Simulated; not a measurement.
Values are calculated unless marked as measured or tabulated.
Question: Species: No7+. Configuration: [Rn] 5f9 (the NIST ground configuration). Code: a radial shooting solver on a logarithmic mesh with Libxc functionals. Model: Dirac Kohn-Sham, PBE, spin-unpolarised, spherical densities, point nucleus; open shells are shared between the two j in proportion to 2j + 1.

Spin-orbit splittings of the eigenvalues, e(l+1/2) - e(l-1/2), with zeta = 2 splitting/(2l+1) and mean radii in bohr:

shell  occ.  splitting (eV)  zeta (eV)  <r> j=l-1/2  <r> j=l+1/2
2p        6            6499       4333      0.03802      0.04974
3p        6               ?          ?       0.1168       0.1377
3d       10           289.9      116.0       0.1180       0.1240
4p        6           421.5      281.0       0.2664       0.3060
4d       10           73.72      29.49       0.2991       0.3102
4f       14           20.74      5.925       0.2919       0.2972
5p        6           112.0      74.68       0.5592       0.6396
5d       10           16.74      6.696       0.6912       0.7170
5f        9           2.975     0.8500       0.8937       0.9118
6p        6           22.91      15.27        1.220        1.405

Estimate the 3p splitting.

Answer: 1538 eV (zeta = 1025 eV).

Timing: the calculation behind this needed 0.35 s of wall time on one thread (processor not recorded).
